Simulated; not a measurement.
Geometry (Å), basis def2-TZVPD:
```xyz
3

Sb     0.73896     0.42056     0.25357
Br    -0.88859     1.06228    -1.43425
Br    -0.18818    -1.67510     1.06476
```

Output of a run of the program:

```
WARN dft: RAYON_NUM_THREADS=1 ignored (pool sized by the plan → 1); use --threads N
Functional definition: wB97X
integrals: 0.17 GiB planned
1361 factors; their error is unknown
integrals: 0.20 GiB planned
255 factors; integrals over basis functions are off by at most 6.5e-5 eV
mean field: 1.34 GiB planned
mean field evaluation 1: about -146623.4848 eV, gradient 2.9e1 eV
mean field evaluation 2: about -146623.2875 eV, gradient 3.7e1 eV
mean field evaluation 4: about -146626.4177 eV, gradient 6.9e-1 eV
mean field evaluation 8: about -146626.9038 eV, gradient 1.2e-1 eV
mean field evaluation 16: about -146626.9038 eV, gradient 5.4e-5 eV
mean field -146626.90381510 eV, -5388.4393279199 hartree, gradient 5.4e-5 eV, S^2 0.000000; 0 other end points of the search recorded, 0 dependent functions left out
reference -146626.90377917 eV, -5388.4393265996 hartree; 46, 46 occupied and 124, 124 virtual orbitals, 1361 factors
Total energy: -146626.90377917 eV, -5388.4393265996 hartree
```

Task: Write an input that produces this run.

Result: Several could match; the one computed here: 
Input:
```yaml
crystal:
  periodic: [false, false, false]
  atoms:
    - {symbol: Sb, position_ang: [0.73895523, 0.42056291, 0.25356927]}
    - {symbol: Br, position_ang: [-0.88858656, 1.06228439, -1.43424961]}
    - {symbol: Br, position_ang: [-0.18817678, -1.67510462, 1.06476296]}
basis:
  gaussian:
    orbitals: def2-TZVPD
hamiltonian:
  xc: {name: wB97X}
total_charge: 1
```
